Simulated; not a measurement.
Values are calculated unless marked as measured or tabulated.
Isoelectronic series with 14 electrons, each ion in its NIST ground configuration. Level of theory: scalar-relativistic Kohn-Sham, PBE, spin-unpolarised, spherical densities, finite nucleus; Fermi nuclear charge, rms radius of each element as measured or else 0.836 A^(1/3) + 0.57 fm (a radial shooting solver on a logarithmic mesh with Libxc functionals). Total energies (hartree) and mean radii <r> (bohr):

ion    configuration  E (hartree)      3p      3s       2p       2s
Yb56+   [Ne] 3s2 3p2  -10648.0852  0.1941  0.1985  0.07301  0.08230
Lu57+   [Ne] 3s2 3p2  -10988.3292  0.1908  0.1949  0.07181  0.08083
Hf58+   [Ne] 3s2 3p2  -11335.0720  0.1876  0.1915  0.07064  0.07940
Ta59+   [Ne] 3s2 3p2  -11688.3310  0.1845  0.1882  0.06951  0.07800
W60+    [Ne] 3s2 3p2  -12048.1967  0.1815  0.1849  0.06840  0.07664
Re61+   [Ne] 3s2 3p2  -12414.7724  0.1786  0.1817  0.06733  0.07531
Os62+   [Ne] 3s2 3p2  -12788.1028  0.1757  0.1786  0.06628  0.07402
Ir63+   [Ne] 3s2 3p2  -13168.3656  0.1730  0.1756  0.06526  0.07276
Pt64+   [Ne] 3s2 3p2  -13555.5740  0.1703  0.1727  0.06427  0.07152
Au65+   [Ne] 3s2 3p2  -13949.8768  0.1677  0.1698  0.06331  0.07032
Hg66+   [Ne] 3s2 3p2  -14351.3390  0.1651  0.1671  0.06236  0.06914
Tl67+   [Ne] 3s2 3p2  -14760.1136  0.1626  0.1643  0.06145  0.06799
Pb68+   [Ne] 3s2 3p2  -15176.2678  0.1602  0.1617  0.06055  0.06686
Bi69+   [Ne] 3s2 3p2  -15599.9472  0.1579  0.1591  0.05968  0.06575
Po70+   [Ne] 3s2 3p2  -16031.2199  0.1556  0.1565  0.05882  0.06467
At71+   [Ne] 3s2 3p2  -16470.3937  0.1534  0.1541  0.05799  0.06361
Rn72+   [Ne] 3s2 3p2  -16917.0451  0.1512  0.1516  0.05718  0.06258
Fr73+   [Ne] 3s2 3p2  -17372.0668  0.1491  0.1493  0.05638  0.06156
Ra74+   [Ne] 3s2 3p2  -17835.1990  0.1470  0.1469  0.05560  0.06056
Ac75+   [Ne] 3s2 3p2  -18306.8988  0.1450  0.1447  0.05484  0.05958
Th76+   [Ne] 3s2 3p2  -18786.5125  0.1430  0.1424  0.05410  0.05862
Pa77+   [Ne] 3s2 3p2  -19275.4872  0.1410  0.1402  0.05337  0.05767
U78+    [Ne] 3s2 3p2  -19772.2789  0.1392  0.1381  0.05266  0.05675

Run times: 23 timed runs behind this needed 0.04 to 0.05 s of wall time each (median 0.04 s), on one thread (processor not recorded).
